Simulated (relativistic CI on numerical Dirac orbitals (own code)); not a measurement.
# Calculated levels, Md⁵¹⁺

These numbers are calculated, not measured: Dirac-Coulomb-Breit CI, separate exchange-only KLI orbitals for each configuration, QED by a radiative potential, unscaled Slater integrals (own radial code, finite nucleus).

CI space (outside the closed core [Ar] 3d10): 4s2.4p6.4d10.4f4, 4s2.4p6.4d10.4f3.5s, 4s2.4p5.4d10.4f5, 4s2.4p6.4d10.4f2.5s2, 4s.4p6.4d10.4f5, 4s2.4p6.4d10.4f2.5s.5p, 4s2.4p6.4d10.4f3.5d, 4s2.4p6.4d9.4f3.5s2, 4s2.4p6.4d10.4f2.5p2, 4s2.4p6.4d10.4f3.6s. Levels of other configurations are missing.

```csv
No.,Configuration,Term,J,E (eV),%,Next component (%),Landé g
41,4s2.4p6.4d10.4f4,1I,6,57.673,34,32 3H,1.058
42,4s2.4p6.4d10.4f4,1N,10,58.899,53,47 3M,1.038
43,4s2.4p6.4d10.4f4,3H,4,60.514,39,27 3F,1.097
44,4s2.4p6.4d10.4f4,3K,6,61.294,40,33 5G,1.076
45,4s2.4p6.4d10.4f4,3I,5,61.581,28,27 3H,1.031
46,4s2.4p6.4d10.4f4,3H,5,62.793,34,15 5G,1.099
47,4s2.4p6.4d10.4f4,3G,4,63.416,53,21 3H,1.004
48,4s2.4p6.4d10.4f4,5D,2,63.448,44,22 3F,1.184
49,4s2.4p6.4d10.4f4,3G,3,63.668,46,27 3F,0.964
50,4s2.4p6.4d10.4f4,5D,3,64.177,35,33 3F,1.173
51,4s2.4p6.4d10.4f4,1L,8,64.743,52,45 3K,1.046
52,4s2.4p6.4d10.4f4,5D,0,65.840,56,26 1S,
53,4s2.4p6.4d10.4f4,3K,7,66.115,59,38 3I,1.059
54,4s2.4p6.4d10.4f4,3H,5,69.201,44,23 3G,1.032
55,4s2.4p6.4d10.4f4,3F,3,69.516,32,28 3G,1.044
56,4s2.4p6.4d10.4f4,1I,6,69.619,44,31 3I,1.033
57,4s2.4p6.4d10.4f4,3K,7,69.854,48,36 5I,1.056
58,4s2.4p6.4d10.4f4,3G,4,70.532,32,25 3F,1.041
59,4s2.4p6.4d10.4f4,3P,2,71.510,37,26 3D,1.140
60,4s2.4p6.4d10.4f4,5I,8,71.738,45,24 1L,1.088
61,4s2.4p6.4d10.4f4,3P,1,72.676,50,34 3D,1.129
62,4s2.4p6.4d10.4f4,3G,4,74.913,39,23 3H,1.020
63,4s2.4p6.4d10.4f4,3F,2,76.228,40,28 3P,1.157
64,4s2.4p6.4d10.4f4,3L,9,76.738,72,28 3M,1.076
65,4s2.4p6.4d10.4f4,3H,6,76.917,54,21 3I,1.134
66,4s2.4p6.4d10.4f4,3I,5,77.507,26,21 5F,1.094
67,4s2.4p6.4d10.4f4,3D,1,77.603,56,27 3P,0.725
68,4s2.4p6.4d10.4f4,3F,3,77.953,41,36 3D,1.184
69,4s2.4p6.4d10.4f4,3H,4,78.349,34,17 3G,1.040
70,4s2.4p6.4d10.4f4,3F,2,80.517,43,35 3P,1.089
71,4s2.4p6.4d10.4f4,3I,7,80.848,50,38 1K,1.057
72,4s2.4p6.4d10.4f4,3H,6,81.460,67,20 1I,1.121
73,4s2.4p6.4d10.4f4,3M,10,81.571,53,47 1N,1.045
74,4s2.4p6.4d10.4f4,3F,4,82.569,27,23 1G,1.137
75,4s2.4p6.4d10.4f4,1G,4,82.940,49,27 3F,1.047
76,4s2.4p6.4d10.4f4,3H,5,84.338,36,26 3G,1.116
77,4s2.4p6.4d10.4f4,3G,3,84.490,46,35 3F,0.923
78,4s2.4p6.4d10.4f4,3H,6,84.643,32,28 1I,1.052
79,4s2.4p6.4d10.4f4,1D,2,85.188,54,23 3D,0.966
80,4s2.4p6.4d10.4f4,3G,5,85.379,52,30 3H,1.090
81,4s2.4p6.4d10.4f4,1I,6,86.190,39,28 3H,1.071
82,4s2.4p6.4d10.4f4,1G,4,87.475,35,25 3F,1.059
83,4s2.4p6.4d10.4f4,3F,3,87.641,39,23 5D,1.139
84,4s2.4p6.4d10.4f4,3K,8,88.484,49,46 1L,1.053
85,4s2.4p6.4d10.4f4,3I,7,90.521,59,29 3K,1.082
86,4s2.4p6.4d10.4f4,3P,2,92.924,41,27 1D,1.208
87,4s2.4p6.4d10.4f4,3H,4,93.498,56,32 3F,0.975
88,4s2.4p6.4d10.4f4,3D,1,94.876,53,30 3P,0.961
89,4s2.4p6.4d10.4f4,1F,3,94.989,53,25 3D,1.058
90,4s2.4p6.4d10.4f4,3G,5,95.005,46,25 3H,1.078
91,4s2.4p6.4d10.4f4,3F,2,95.264,54,31 3P,0.991
92,4s2.4p6.4d10.4f4,3K,8,97.011,48,20 5I,1.098
93,4s2.4p6.4d10.4f4,3P,0,97.511,69,31 1S,
94,4s2.4p6.4d10.4f4,1G,4,102.545,64,22 3F,1.054
95,4s2.4p6.4d10.4f4,1H,5,103.324,37,28 3G,1.065
96,4s2.4p6.4d10.4f4,1D,2,104.047,32,22 3D,1.094
97,4s2.4p6.4d10.4f4,3F,3,104.189,69,16 3D,1.081
98,4s2.4p6.4d10.4f4,1I,6,104.738,66,21 3H,1.023
99,4s2.4p6.4d10.4f4,3P,1,108.356,85,12 3D,1.370
100,4s2.4p6.4d10.4f4,3H,5,108.623,55,32 1H,1.034
101,4s2.4p6.4d10.4f4,1D,2,111.481,56,28 3P,1.129
102,4s2.4p6.4d10.4f4,1S,0,112.864,71,25 3P,
103,4s2.4p6.4d10.4f4,3H,6,113.935,53,18 1I,1.109
104,4s2.4p6.4d10.4f4,3F,4,114.806,43,25 1G,1.128
105,4s2.4p6.4d10.4f4,1G,4,117.568,37,26 3G,1.035
106,4s2.4p6.4d10.4f4,1D,2,126.856,53,20 3D,1.036
107,4s2.4p6.4d10.4f4,1S,0,142.314,59,39 3P,
108,4s2.4p6.4d10.4f3.5s,5I°,4,536.170,61,32 3H°,0.687
109,4s2.4p6.4d10.4f3.5s,3I°,5,537.671,35,23 5I°,0.936
110,4s2.4p6.4d10.4f3.5s,3D°,1,545.778,45,36 5F°,0.468
```

Energies count from the lowest computed level; ° marks odd parity.

The mean weight of the leading LS term, summed over parents, in these 70 levels is 48 %, and that of the leading jj configuration (from the same eigenvectors) 84 %, so jj coupling describes them better and the LS labels are nominal.

At this charge energies of transitions that change n are usually good to better than 1 %, and those within a shell (Δn = 0) to a few per cent.

LS names give the leading component of a level, which can be under half, so a name can repeat, a term be missing and a line seem to break the LS rules.

The run behind this took 1.4 s (wall time) on one thread (processor not recorded).
